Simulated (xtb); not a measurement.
xtb input (GFN2-xTB):

```bash
xtb mol.xyz --gfn 2 --ohess tight --chrg 0 --uhf 1
```
mol.xyz:
```
17

C      2.52618676    -0.12342249    -0.09388220
C      1.20145019     0.58462196    -0.16729826
C      0.00318911    -0.32181626     0.06420619
C     -1.27825525     0.49168539    -0.01120755
C     -2.48719006    -0.41078371     0.16626182
O      0.09402327    -0.89381081     1.38213983
H      2.54731639    -0.94246744    -0.88277548
H      2.69639444    -0.54955999     0.90403251
H      3.39933207     0.52838153    -0.32275248
H      1.15218105     1.12602448    -1.16204182
H      1.23716322     1.43000289     0.60176620
H      0.03835414    -1.10725433    -0.64157915
H     -1.37527763     1.28046324     0.72844553
H     -1.38117023     0.92679937    -0.98931899
H     -2.54979725    -0.86486305     1.10582730
H     -3.40249936     0.12184539    -0.02380375
H     -2.53442101    -1.22363897    -0.58845331
```

Output:

```
           -------------------------------------------------
          |                Calculation Setup                |
           -------------------------------------------------

           -------------------------------------------------
          |                 G F N 2 - x T B                 |
           -------------------------------------------------

        Reference                      10.1021/acs.jctc.8b01176
      * Hamiltonian:
        H0-scaling (s, p, d)           1.850000    2.230000    2.230000
        zeta-weighting                 0.500000
      * Dispersion:
        s8                             2.700000
        a1                             0.520000
        a2                             5.000000
        s9                             5.000000
      * Repulsion:
        kExp                           1.500000    1.000000
        rExp                           1.000000
      * Coulomb:
        alpha                          2.000000
        third order                    shell-resolved
        anisotropic                    true
        a3                             3.000000
        a5                             4.000000
        cn-shift                       1.200000
        cn-exp                         4.000000
        max-rad                        5.000000

          ...................................................
          :                      SETUP                      :
          :.................................................:
          :  # basis functions                  35          :
          :  # atomic orbitals                  35          :
          :  # shells                           23          :
          :  # electrons                        37          :
          :  max. iterations                   250          :
          :  Hamiltonian                  GFN2-xTB          :
          :  restarted?                      false          :
          :  GBSA solvation                  false          :
          :  PC potential                    false          :
          :  electronic temp.          300.0000000     K    :
          :  accuracy                    1.0000000          :
          :  -> integral cutoff          0.2500000E+02      :
          :  -> integral neglect         0.1000000E-07      :
          :  -> SCF convergence          0.1000000E-05 Eh   :
          :  -> wf. convergence          0.1000000E-03 e    :
          :  Broyden damping             0.4000000          :
          :  net charge                          0          :
          :  unpaired electrons                  1          :
          ...................................................

 iter      E             dE          RMSdq      gap      omega  full diag
   1    -20.4452676 -0.204453E+02  0.317E+00   11.85       0.0  T
   2    -20.4986659 -0.533983E-01  0.171E+00   10.98       1.0  T
   3    -20.5115486 -0.128827E-01  0.103E+00   11.60       1.0  T
   4    -20.5125937 -0.104511E-02  0.367E-01   11.56       1.0  T
   5    -20.5128113 -0.217593E-03  0.213E-01   11.53       1.0  T
   6    -20.5128858 -0.745796E-04  0.132E-01   11.51       1.0  T
[...]

           -------------------------------------------------
          |               Frequency Printout                |
           -------------------------------------------------
 projected vibrational frequencies (cm⁻¹)
eigval :       -0.00    -0.00    -0.00     0.00     0.00     0.00
eigval :       74.21    81.33   170.28   200.03   212.14   289.71
eigval :      365.66   429.40   445.01   592.56   810.23   812.98
eigval :      834.40   958.99   999.45  1021.31  1044.92  1063.22
eigval :     1098.48  1108.12  1132.86  1228.80  1236.60  1251.29
eigval :     1262.33  1324.70  1405.84  1409.02  1461.65  1469.87
eigval :     1491.93  1492.75  1495.57  1496.26  2554.94  2979.09
eigval :     2982.65  2983.06  2990.36  3028.66  3030.06  3036.54
eigval :     3037.87  3047.56  3048.41
 reduced masses (amu)
   1:  9.62   2: 10.91   3: 10.76   4: 11.05   5: 11.18   6: 10.36   7:  9.43   8:  6.60
   9:  7.67  10:  2.77  11:  3.28  12: 10.70  13:  9.69  14:  9.72  15:  9.96  16:  7.11
  17:  2.70  18:  8.50  19:  3.55  20:  4.30  21:  3.04  22:  4.52  23:  6.02  24:  7.44
  25:  5.52  26:  8.88  27:  4.29  28:  3.39  29:  6.94  30:  3.82  31:  6.30  32:  6.06
  33:  2.98  34:  3.17  35:  2.04  36:  1.96  37:  1.55  38:  1.54  39:  1.58  40:  1.58
  41:  1.68  42:  1.98  43:  1.73  44:  1.72  45:  1.51  46:  1.83  47:  1.83  48:  1.67
  49:  1.68  50:  1.66  51:  1.66
 IR intensities (km·mol⁻¹)
   1:  2.28   2:  0.84   3:  1.30   4:  0.12   5:  1.33   6:  2.17   7:  1.03   8:  0.06
   9:  0.74  10:  5.60  11:  1.03  12: 26.77  13:  0.09  14: 31.06  15:265.91  16:495.97
  17:  0.03  18:  3.78  19:  8.13  20: 59.22  21:  3.50  22:  8.70  23: 10.25  24: 29.00
  25: 38.15  26:  0.82  27: 20.82  28:  0.07  29: 16.05  30: 17.02  31:  7.33  32: 12.69
  33:  9.77  34:  0.56  35:  5.02  36:  1.26  37:  1.31  38:  6.98  39:  5.01  40:  5.61
  41:  1.17  42:  0.66  43: 20.60  44: 21.10  45: 50.26  46:  8.79  47: 77.81  48: 29.12
  49: 15.53  50:  4.03  51: 23.16
 Raman intensities (Ä⁴*amu⁻¹)
   1:  0.00   2:  0.00   3:  0.00   4:  0.00   5:  0.00   6:  0.00   7:  0.00   8:  0.00
   9:  0.00  10:  0.00  11:  0.00  12:  0.00  13:  0.00  14:  0.00  15:  0.00  16:  0.00
  17:  0.00  18:  0.00  19:  0.00  20:  0.00  21:  0.00  22:  0.00  23:  0.00  24:  0.00
  25:  0.00  26:  0.00  27:  0.00  28:  0.00  29:  0.00  30:  0.00  31:  0.00  32:  0.00
  33:  0.00  34:  0.00  35:  0.00  36:  0.00  37:  0.00  38:  0.00  39:  0.00  40:  0.00
  41:  0.00  42:  0.00  43:  0.00  44:  0.00  45:  0.00  46:  0.00  47:  0.00  48:  0.00
  49:  0.00  50:  0.00  51:  0.00
 output can be read by thermo (or use thermo option).
 writing <g98.out> molden fake output.
 recommended (thermochemical) frequency scaling factor: 1.0
           -------------------------------------------------
          |             Thermodynamic Functions             |
           -------------------------------------------------

cs  symmetry found (for desy threshold:  0.10E+00) used in thermo

          ...................................................
          :                      SETUP                      :
          :.................................................:
          :  # frequencies                          45      :
          :  # imaginary freq.                       0      :
          :  linear?                             false      :
          :  only rotor calc.                    false      :
          :  symmetry                               cs      :
          :  rotational number                       1      :
          :  scaling factor                  1.0000000      :
          :  rotor cutoff                   50.0000000 cm⁻¹ :
          :  imag. cutoff                  -20.0000000 cm⁻¹ :
          :.................................................:

    mode    ω/cm⁻¹     T·S(HO)/kcal·mol⁻¹    T·S(FR)/kcal·mol⁻¹   T·S(vib)
   ------------------------------------------------------------------------
       1     74.21    -1.20410 ( 82.91%)    -0.93927 ( 17.09%)    -1.15884
Note: The following floating-point exceptions are signalling: IEEE_UNDERFLOW_FLAG IEEE_DENORMAL
normal termination of xtb
       2     81.33    -1.15045 ( 87.50%)    -0.91216 ( 12.50%)    -1.12066
       3    170.28    -0.72521 ( 99.26%)    -0.69339 (  0.74%)    -0.72498
       4    200.03    -0.63591 ( 99.61%)    -0.64572 (  0.39%)    -0.63595
       5    212.14    -0.60380 ( 99.69%)    -0.62830 (  0.31%)    -0.60387
       6    289.71    -0.43997 ( 99.91%)    -0.53602 (  0.09%)    -0.44006
   ------------------------------------------------------------------------

   temp. (K)  partition function   enthalpy   heat capacity  entropy
                                   cal/mol     cal/K/mol   cal/K/mol   J/K/mol
 298.15  VIB   115.                 3348.153     22.229     20.412
         ROT  0.173E+06              888.752      2.981     26.952
         INT  0.200E+08             4236.905     25.210     47.364
         TR   0.787E+27             1481.254      4.968     39.290
         TOT                        5718.1588    30.1777    86.6543   362.5614

       T/K    H(0)-H(T)+PV         H(T)/Eh          T*S/Eh         G(T)/Eh
   ------------------------------------------------------------------------
    298.15    0.911247E-02    0.156034E+00    0.411722E-01    0.114862E+00
   ------------------------------------------------------------------------

         :::::::::::::::::::::::::::::::::::::::::::::::::::::
         ::                  THERMODYNAMIC                  ::
         :::::::::::::::::::::::::::::::::::::::::::::::::::::
         :: total free energy         -20.177179338107 Eh   ::
         ::.................................................::
         :: total energy              -20.292041147255 Eh   ::
         :: zero point energy           0.146921578686 Eh   ::
         :: G(RRHO) w/o ZPVE           -0.032059769539 Eh   ::
         :: G(RRHO) contrib.            0.114861809147 Eh   ::
         :::::::::::::::::::::::::::::::::::::::::::::::::::::

optimized geometry written to: xtbopt.xyz

           -------------------------------------------------
          | TOTAL ENERGY              -20.292041147255 Eh   |
          | TOTAL ENTHALPY            -20.136007102495 Eh   |
          | TOTAL FREE ENERGY         -20.177179338107 Eh   |
          | GRADIENT NORM               0.000278915548 Eh/α |
          | HOMO-LUMO GAP              11.231633367974 eV   |
           -------------------------------------------------

------------------------------------------------------------------------
------------------------------------------------------------------------
 total:
 SCF:
 ANC optimizer:
 analytical hessian:
```
